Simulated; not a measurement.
Input (revPBE/def2-TZVPD):

Input:
```yaml
crystal:
  periodic: [false, false, false]
  atoms:
    - {symbol: Si, position_ang: [0.80197483, -0.19760247, 0.60595417]}
    - {symbol: H, position_ang: [2.06331240, -0.51011346, -0.15628702]}
    - {symbol: Cl, position_ang: [-0.78182117, 0.19273812, -0.48982772]}
basis:
  gaussian:
    orbitals: def2-TZVPD
hamiltonian:
  xc: {name: revPBE}
total_charge: 1
magnetization: {spin_polarized: true, initial_magnetization: 1}
output: {forces: true}
```

Output:

```
WARN dft: RAYON_NUM_THREADS=1 ignored (pool sized by the plan → 1); use --threads N
Functional definition: revPBE
integrals: 0.02 GiB planned
606 factors; their error is unknown
mean field: 0.26 GiB planned
mean field evaluation 1: about -20399.7674 eV, gradient 2.9e1 eV
mean field evaluation 2: about -20360.8467 eV, gradient 7.9e1 eV
mean field evaluation 4: about -20403.7882 eV, gradient 6.7e0 eV
mean field evaluation 8: about -20404.0198 eV, gradient 1.3e-1 eV
mean field evaluation 16: about -20404.0123 eV, gradient 3.9e-5 eV
mean field -20404.01225627 eV, -749.8336200818 hartree, gradient 3.9e-5 eV, S^2 0.754121; 0 other end points of the search recorded, 0 dependent functions left out
the calculation of the forces begins
reference -20404.01230506 eV, -749.8336218748 hartree; 16, 15 occupied and 82, 83 virtual orbitals, 606 factors
Total energy: -20404.01230506 eV, -749.8336218748 hartree
Atom 0 at     0.801975    -0.197602     0.605954 Å, force     0.059663    -0.014464     0.280225 eV/Å
Atom 1 at     2.063312    -0.510113    -0.156287 Å, force     0.194598    -0.048206    -0.110201 eV/Å
Atom 2 at    -0.781821     0.192738    -0.489828 Å, force    -0.254261     0.062671    -0.170024 eV/Å
Dipole moment:     0.608320    -0.150001     0.345919 e Å
```
